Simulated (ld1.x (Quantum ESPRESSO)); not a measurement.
# Logarithmic derivatives: einsteinium, TM

* Element: einsteinium
* Generator: ld1.x (Quantum ESPRESSO) 7.5
* Type: norm-conserving Troullier–Martins (Kleinman–Bylander form)
* Functional: LDA (PZ)
* Relativity: scalar-relativistic
* Frozen core: [Xe] 4f14 5d10
* Valence charge: 21
* Reference configuration: 5f11 6s2 6p6 6d0 7s2 7p0
* Partial waves: 6s (bound): rc 1.70 bohr; 6d (bound, empty): rc 3.50 bohr; 5f (bound): rc 1.00 bohr; 6p (bound): rc 1.70 bohr
* Local potential: the p channel
* Core correction: Bessel-smoothed model core, default radius (core density twice the valence density)

Occupied shells without a wave of their own: 7s. They enter only through the test configuration that unscreens the potential, and ld1.x also counts them in the model core charge.

The phase is arctan(r·u′/u) with u = r·R(r), unwrapped; energies in Ry, scanned from -6 to 5 Ry. A pole is an energy at which the radial function vanishes at the test radius. The pseudo phase is shifted by a multiple of π to meet the all-electron one at the reference energy, and phase errors are pseudo minus all-electron; the curves can meet again beyond the range given. Levels narrower than the energy grid can be missing from the lists of poles.

```tsv
channel	radius (bohr)	reference energy (Ry)	poles, all-electron	poles, pseudo	unbroken range about the reference energy with phases within 0.05 rad	phase error 1 Ry above the reference energy (rad)
s	3.80	-4.30	0.51, 4.78	0.44, 4.33	below -0.6	-0.000
p	3.80	-1.82	-1.79, 1.64	-1.79, 1.61	below 3.1	-0.000
d	3.80	-0.06	0.34, 3.45	0.34, 3.44	the whole range	+0.001
f	3.80	-0.34	-0.33, 2.29	-0.33, 2.33	below 3.5	+0.004
```

ld1.x takes every shell without a wave as core, so the model core holds the 7s electrons as well and exchange and correlation see them twice. This cancels in the reference configuration, but the file is broken for other ones, and its errors say nothing about a proper core correction.

Phases in the s channel:

| E (Ry) | all-electron | pseudo |
| --- | --- | --- |
| -6.00 | 1.458 | 1.458 |
| -5.74 | 1.456 | 1.456 |
| -5.48 | 1.452 | 1.452 |
| -5.22 | 1.449 | 1.449 |
| -4.96 | 1.446 | 1.446 |
| -4.70 | 1.441 | 1.441 |
| -4.44 | 1.436 | 1.436 |
| -4.18 | 1.435 | 1.435 |
| -3.92 | 1.429 | 1.429 |
| -3.66 | 1.422 | 1.422 |
| -3.40 | 1.415 | 1.415 |
| -3.14 | 1.408 | 1.408 |
| -2.88 | 1.398 | 1.398 |
| -2.62 | 1.388 | 1.387 |
| -2.36 | 1.374 | 1.374 |
| -2.10 | 1.358 | 1.358 |
| -1.84 | 1.336 | 1.336 |
| -1.58 | 1.307 | 1.306 |
| -1.32 | 1.262 | 1.262 |
| -1.06 | 1.189 | 1.186 |
| -0.80 | 1.037 | 1.027 |
| -0.54 | 0.573 | 0.516 |
| -0.28 | -0.720 | -0.816 |
| -0.02 | -1.296 | -1.333 |
| 0.24 | -1.476 | -1.499 |
| 0.50 | -1.567 | -1.586 |
| 0.76 | -1.628 | -1.649 |
| 1.02 | -1.681 | -1.706 |
| 1.28 | -1.737 | -1.772 |
| 1.54 | -1.808 | -1.867 |
| 1.80 | -1.921 | -2.048 |
| 2.06 | -2.159 | -2.550 |
| 2.32 | -2.855 | -3.706 |
| 2.58 | -3.911 | -4.265 |
| 2.84 | -4.314 | -4.456 |
| 3.10 | -4.469 | -4.548 |
| 3.36 | -4.550 | -4.604 |
| 3.62 | -4.601 | -4.643 |
| 3.88 | -4.636 | -4.672 |
| 4.14 | -4.663 | -4.696 |
| 4.40 | -4.685 | -4.718 |
| 4.66 | -4.705 | -4.738 |
| 4.92 | -4.722 | -4.759 |

Run time: the calculation behind this needed 4.9 s (wall time) on one thread (processor not recorded).
